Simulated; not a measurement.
Hs, configuration [Rn] 5f14 6d6 7s2.

Calculated with a radial shooting solver on a logarithmic mesh with Libxc functionals: Dirac Kohn-Sham, PBEsol, spin-unpolarised, spherical densities, finite nucleus; open shells are shared between the two j in proportion to 2j + 1; Fermi nuclear charge, rms radius 5.97 fm (estimated from 0.836 A^(1/3) + 0.57 fm).

Energy parts (hartree):
total: -42851.5054
kinetic: 58821.1277
electron-nucleus: -116514.4903
Hartree: 15484.7980
exchange-correlation: -642.9409

Orbitals (lengths in bohr, moments of r in powers of bohr; r(max) is where P^2 peaks):
| orbital | occ. | eigenvalue (hartree) | <1/r> | <r^2> | <r> | r(max) | small-component weight |
|---|---|---|---|---|---|---|---|
| 1s1/2 | 2 | -6373.074 | 169.8 | 0.0001602 | 0.01052 | 0.005813 | 1.87e-01 |
| 2s1/2 | 2 | -1271.968 | 44.89 | 0.002290 | 0.04320 | 0.03716 | 4.58e-02 |
| 2p1/2 | 2 | -1237.212 | 45.28 | 0.001498 | 0.03387 | 0.02482 | 4.64e-02 |
| 2p3/2 | 4 | -912.8132 | 27.52 | 0.002647 | 0.04655 | 0.03612 | 3.59e-02 |
| 3s1/2 | 2 | -336.9995 | 15.88 | 0.01504 | 0.1139 | 0.1064 | 1.61e-02 |
| 3p1/2 | 2 | -320.1774 | 15.89 | 0.01320 | 0.1056 | 0.09711 | 1.61e-02 |
| 3p3/2 | 4 | -242.4154 | 11.16 | 0.01917 | 0.1282 | 0.1191 | 1.30e-02 |
| 3d3/2 | 4 | -215.9742 | 11.06 | 0.01409 | 0.1095 | 0.09031 | 1.29e-02 |
| 3d5/2 | 6 | -202.0754 | 10.30 | 0.01562 | 0.1158 | 0.09580 | 1.22e-02 |
| 4s1/2 | 2 | -93.97977 | 6.782 | 0.06785 | 0.2447 | 0.2356 | 6.19e-03 |
| 4p1/2 | 2 | -85.85870 | 6.698 | 0.06610 | 0.2405 | 0.2300 | 6.11e-03 |
| 4p3/2 | 4 | -64.03613 | 5.084 | 0.09059 | 0.2823 | 0.2706 | 4.91e-03 |
| 4d3/2 | 4 | -51.32894 | 4.917 | 0.08661 | 0.2742 | 0.2567 | 4.68e-03 |
| 4d5/2 | 6 | -47.66925 | 4.646 | 0.09373 | 0.2856 | 0.2674 | 4.43e-03 |
| 4f5/2 | 6 | -30.94846 | 4.427 | 0.08152 | 0.2655 | 0.2198 | 4.08e-03 |
| 4f7/2 | 8 | -29.88881 | 4.326 | 0.08468 | 0.2709 | 0.2244 | 3.97e-03 |
| 5s1/2 | 2 | -23.27004 | 3.120 | 0.2668 | 0.4881 | 0.4721 | 2.28e-03 |
| 5p1/2 | 2 | -19.72361 | 3.015 | 0.2789 | 0.4979 | 0.4777 | 2.18e-03 |
| 5p3/2 | 4 | -13.66408 | 2.388 | 0.3809 | 0.5824 | 0.5557 | 1.70e-03 |
| 5d3/2 | 4 | -8.48773 | 2.178 | 0.4396 | 0.6225 | 0.5785 | 1.46e-03 |
| 5d5/2 | 6 | -7.61337 | 2.066 | 0.4779 | 0.6491 | 0.6014 | 1.36e-03 |
| 5f5/2 | 6 | -1.64673 | 1.649 | 0.7407 | 0.7936 | 0.6646 | 9.12e-04 |
| 5f7/2 | 8 | -1.48165 | 1.604 | 0.7813 | 0.8145 | 0.6784 | 8.72e-04 |
| 6s1/2 | 2 | -3.81605 | 1.346 | 1.180 | 1.029 | 0.9561 | 6.23e-04 |
| 6p1/2 | 2 | -2.62337 | 1.229 | 1.389 | 1.113 | 1.013 | 5.31e-04 |
| 6p3/2 | 4 | -1.50278 | 0.9563 | 2.096 | 1.365 | 1.217 | 3.54e-04 |
| 6d3/2 | 2.4 | -0.23704 | 0.6583 | 4.639 | 1.981 | 1.540 | 1.67e-04 |
| 6d5/2 | 3.6 | -0.16626 | 0.5998 | 5.662 | 2.176 | 1.647 | 1.39e-04 |
| 7s1/2 | 2 | -0.28532 | 0.4584 | 8.768 | 2.779 | 2.357 | 8.02e-05 |

The highest occupied level is 6d5/2 at -4.524 eV. Summed over all electrons, <r^2> = 83.52 bohr^2, which gives a Langevin (diamagnetic) susceptibility term of -66.1 x 10^-6 cm^3/mol. The density falls to 0.001 e/bohr^3 at r = 4.63 bohr.

Timing: the run behind this took 0.21 s on one thread (processor not recorded).
